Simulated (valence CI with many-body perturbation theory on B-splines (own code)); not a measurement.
# E1 line list for Bh¹⁰⁰⁺

Computed by valence CI with perturbative core correlation (CI+MBPT): five valence electrons over a frozen Dirac-Fock core [He], a basis of 9 s, 9 p, 8 d, 6 f, 3 g, 1 h functions for each j, with the one-electron correlation potential Σ1 (screened to all orders), the two-electron term Σ2, the three-electron term Σ3, Breit, model QED; selected single and double excitations, second order for the rest (own B-spline code, finite nucleus).

The last digits are not significant, and no measured levels were compared; by estimate large intervals hold to a few tenths of a per cent, small ones and those within an open d or f shell to about a per cent. Among the levels kept, up to 1500 cm⁻¹ of a level comes from second order outside the variational space, and about a tenth of that is noise between levels of different J, which matters for small intervals.

Lines 151 to 200 of 264 in falling wavelength, among levels below 30240 eV, chosen from the strongest by gf and those to the six lowest levels. Wavelengths and rates use the calculated energies. Electric multipoles are in the length gauge, E1 and E2 with the static RPA response of the core. Weak lines are less certain than strong ones. Lines between different terms over intervals too small for the method are left out, as are lines whose strength nearly cancels. The highest levels of a list are the least certain.

Levels are named by their leading jj configuration (3d3/2^4 stands for four electrons in 3d with j = 3/2), which in mixed levels can hold well under half, so a name can repeat and another be missing. Letters in brackets count levels of one name in rising energy.

| λ vac (Å) | Upper | Lower | A (s⁻¹) | log gf | Branch % |
| --- | --- | --- | --- | --- | --- |
| 0.6949 | (2s 2p1/2^2 2p3/2 3s) J=3/2 [b] | (2s 2p1/2^2 2p3/2^2) J=5/2 | 8.99e+13 | -1.58 | 6.0 |
| 0.6932 | (2s^2 2p1/2^2 4s) J=1/2 | (2s^2 2p1/2 2p3/2^2) J=3/2 | 2.61e+12 | -3.42 | 0.2 |
| 0.6909 | (2s 2p1/2 2p3/2^3) J=3/2 [a] | (2s^2 2p1/2^2 2p3/2) J=3/2 | 1.39e+11 | -4.40 | 0.0 |
| 0.6841 | (2s 2p1/2 2p3/2^3) J=3/2 [b] | (2s^2 2p1/2^2 2p3/2) J=3/2 | 3.60e+11 | -4.00 | 0.0 |
| 0.6841 | (2s 2p1/2 2p3/2^3) J=1/2 | (2s^2 2p1/2^2 2p3/2) J=3/2 | 5.54e+11 | -4.11 | 0.0 |
| 0.6810 | (2s^2 2p1/2^2 4p3/2) J=3/2 | (2s 2p1/2^2 2p3/2^2) J=1/2 | 3.63e+11 | -4.00 | 0.2 |
| 0.6808 | (2s 2p3/2^4) J=1/2 | (2s^2 2p1/2 2p3/2^2) J=3/2 | 7.61e+11 | -3.98 | 0.1 |
| 0.6755 | (2s 2p1/2^2 2p3/2 3p1/2) J=3/2 [a] | (2s^2 2p1/2 2p3/2^2) J=1/2 | 1.61e+11 | -4.36 | 0.0 |
| 0.6741 | (2s^2 2p1/2^2 4p3/2) J=3/2 | (2s 2p1/2^2 2p3/2^2) J=5/2 | 8.53e+11 | -3.63 | 0.4 |
| 0.6719 | (2s 2p1/2^2 2p3/2 3p1/2) J=5/2 | (2s^2 2p1/2 2p3/2^2) J=5/2 | 4.47e+11 | -3.74 | 0.0 |
| 0.6713 | (2s 2p1/2^2 2p3/2 3p1/2) J=5/2 | (2s^2 2p1/2 2p3/2^2) J=3/2 | 5.90e+10 | -4.62 | 0.0 |
| 0.6711 | (2s 2p1/2^2 2p3/2 3p1/2) J=3/2 [a] | (2s^2 2p1/2 2p3/2^2) J=3/2 | 2.13e+12 | -3.24 | 0.2 |
| 0.6700 | (2s 2p1/2^2 2p3/2 3p1/2) J=1/2 | (2s^2 2p1/2 2p3/2^2) J=1/2 | 1.72e+11 | -4.64 | 0.0 |
| 0.6700 | (2s 2p1/2^2 2p3/2 3p1/2) J=3/2 [b] | (2s^2 2p1/2 2p3/2^2) J=1/2 | 6.20e+11 | -3.78 | 0.0 |
| 0.6662 | (2s 2p1/2^2 2p3/2 3p1/2) J=3/2 [b] | (2s^2 2p1/2 2p3/2^2) J=5/2 | 9.26e+11 | -3.61 | 0.0 |
| 0.6657 | (2s 2p1/2^2 2p3/2 3p1/2) J=1/2 | (2s^2 2p1/2 2p3/2^2) J=3/2 | 6.19e+11 | -4.09 | 0.0 |
| 0.6657 | (2s 2p1/2^2 2p3/2 3p1/2) J=3/2 [b] | (2s^2 2p1/2 2p3/2^2) J=3/2 | 7.95e+11 | -3.68 | 0.0 |
| 0.6631 | (2s^2 2p1/2^2 4f5/2) J=5/2 | (2s 2p1/2^2 2p3/2^2) J=5/2 | 6.52e+10 | -4.59 | 0.0 |
| 0.6594 | (2s^2 2p1/2^2 4f7/2) J=7/2 | (2s 2p1/2^2 2p3/2^2) J=5/2 | 5.83e+11 | -3.52 | 0.0 |
| 0.6544 | (2s^2 2p1/2^2 4d3/2) J=3/2 | (2s^2 2p1/2 2p3/2^2) J=1/2 | 1.10e+11 | -4.55 | 0.0 |
| 0.6430 | (2s^2 2p1/2^2 4d5/2) J=5/2 | (2s^2 2p1/2 2p3/2^2) J=5/2 | 6.81e+10 | -4.60 | 0.0 |
| 0.6425 | (2s^2 2p1/2^2 4d5/2) J=5/2 | (2s^2 2p1/2 2p3/2^2) J=3/2 | 2.28e+11 | -4.07 | 0.0 |
| 0.6313 | (2s^2 2p1/2 2p3/2 3p3/2) J=1/2 [a] | (2s 2p1/2^2 2p3/2^2) J=1/2 | 4.76e+11 | -4.24 | 0.5 |
| 0.6312 | (2s^2 2p1/2 2p3/2 3p3/2) J=3/2 [a] | (2s 2p1/2^2 2p3/2^2) J=1/2 | 1.28e+11 | -4.51 | 0.1 |
| 0.6281 | (2s^2 2p1/2 2p3/2 3p3/2) J=1/2 [b] | (2s 2p1/2^2 2p3/2^2) J=1/2 | 4.37e+11 | -4.29 | 0.3 |
| 0.6255 | (2s^2 2p1/2 2p3/2 3p3/2) J=5/2 [a] | (2s 2p1/2^2 2p3/2^2) J=5/2 | 3.41e+11 | -3.92 | 0.3 |
| 0.6252 | (2s^2 2p1/2 2p3/2 3p3/2) J=3/2 [a] | (2s 2p1/2^2 2p3/2^2) J=5/2 | 1.80e+11 | -4.38 | 0.2 |
| 0.6252 | (2s^2 2p1/2 2p3/2 3p3/2) J=7/2 | (2s 2p1/2^2 2p3/2^2) J=5/2 | 6.89e+10 | -4.49 | 0.1 |
| 0.6236 | (2s^2 2p1/2 2p3/2 3p3/2) J=5/2 [b] | (2s 2p1/2^2 2p3/2^2) J=5/2 | 1.75e+11 | -4.21 | 0.2 |
| 0.6087 | (2s 2p1/2^2 2p3/2 3d3/2) J=3/2 [a] | (2s 2p1/2^2 2p3/2^2) J=1/2 | 4.84e+14 | -0.97 | 28.5 |
| 0.6083 | (2s 2p1/2^2 2p3/2 3d3/2) J=1/2 [a] | (2s 2p1/2^2 2p3/2^2) J=1/2 | 2.88e+14 | -1.49 | 33.8 |
| 0.6051 | (2s^2 2p1/2 2p3/2 3d3/2) J=3/2 [a] | (2s^2 2p1/2 2p3/2^2) J=1/2 | 2.48e+14 | -1.26 | 8.2 |
| 0.6047 | (2s^2 2p1/2 2p3/2 3d3/2) J=1/2 [a] | (2s^2 2p1/2 2p3/2^2) J=1/2 | 4.66e+14 | -1.29 | 22.5 |
| 0.6045 | (2s 2p1/2^2 2p3/2 3d3/2) J=3/2 [b] | (2s 2p1/2^2 2p3/2^2) J=3/2 | 7.44e+14 | -0.79 | 38.5 |
| 0.6044 | (2s 2p1/2^2 2p3/2 3d3/2) J=3/2 [b] | (2s 2p1/2^2 2p3/2^2) J=1/2 | 1.98e+14 | -1.36 | 10.2 |
| 0.6041 | (2s^2 2p1/2 2p3/2 3d3/2) J=3/2 [b] | (2s^2 2p1/2 2p3/2^2) J=1/2 | 4.84e+14 | -0.98 | 4.9 |
| 0.6039 | (2s 2p1/2^2 2p3/2 3d3/2) J=1/2 [b] | (2s 2p1/2^2 2p3/2^2) J=3/2 | 6.84e+14 | -1.13 | 33.1 |
| 0.6038 | (2s 2p1/2^2 2p3/2 3d3/2) J=1/2 [b] | (2s 2p1/2^2 2p3/2^2) J=1/2 | 5.02e+14 | -1.26 | 24.3 |
| 0.6035 | (2s 2p1/2^2 2p3/2 3d3/2) J=5/2 [a] | (2s 2p1/2^2 2p3/2^2) J=5/2 | 6.38e+14 | -0.68 | 70.6 |
| 0.6035 | (2s^2 2p1/2 2p3/2 3d3/2) J=1/2 [b] | (2s^2 2p1/2 2p3/2^2) J=1/2 | 2.54e+14 | -1.56 | 2.5 |
| 0.6034 | (2s^2 2p1/2^2 3d3/2) J=3/2 | (2s^2 2p1/2^2 2p3/2) J=3/2 | 1.17e+15 | -0.59 | 95.2 |
| 0.6033 | (2s 2p1/2^2 2p3/2 3d3/2) J=7/2 | (2s 2p1/2^2 2p3/2^2) J=5/2 | 3.17e+14 | -0.86 | 66.1 |
| 0.6032 | (2s 2p1/2^2 2p3/2 3d3/2) J=3/2 [a] | (2s 2p1/2^2 2p3/2^2) J=5/2 | 1.09e+15 | -0.62 | 64.3 |
| 0.6022 | (2s^2 2p1/2 2p3/2 3d3/2) J=5/2 [a] | (2s^2 2p1/2 2p3/2^2) J=5/2 | 7.46e+14 | -0.61 | 86.8 |
| 0.6020 | (2s^2 2p1/2 2p3/2 3d3/2) J=3/2 [a] | (2s^2 2p1/2 2p3/2^2) J=5/2 | 1.50e+14 | -1.49 | 5.0 |
| 0.6018 | (2s^2 2p1/2 2p3/2 3d3/2) J=7/2 | (2s^2 2p1/2 2p3/2^2) J=5/2 | 3.40e+14 | -0.83 | 85.1 |
| 0.6017 | (2s^2 2p1/2 2p3/2 3d3/2) J=5/2 [a] | (2s^2 2p1/2 2p3/2^2) J=3/2 | 4.36e+11 | -3.85 | 0.1 |
| 0.6016 | (2s^2 2p1/2 2p3/2 3d3/2) J=3/2 [a] | (2s^2 2p1/2 2p3/2^2) J=3/2 | 8.30e+14 | -0.74 | 27.6 |
| 0.6012 | (2s^2 2p1/2 2p3/2 3d3/2) J=5/2 [b] | (2s^2 2p1/2 2p3/2^2) J=5/2 | 5.68e+13 | -1.73 | 0.5 |
| 0.6012 | (2s^2 2p1/2 2p3/2 3d3/2) J=1/2 [a] | (2s^2 2p1/2 2p3/2^2) J=3/2 | 8.12e+14 | -1.06 | 39.2 |

**Question.** How does gf follow from A for the line at 0.6032 Å?

**Answer.** gf = 1.4992 × (2J+1)_upper × A / σ², with σ = 165786905 cm⁻¹ and 2J+1 = 4: gf = 0.238.

Cost: the calculation behind this took 4.7 min of wall time on one thread of Intel Xeon Platinum 8259CL (Skylake/Cascade Lake). The host was shared with other jobs, which can slow a run.
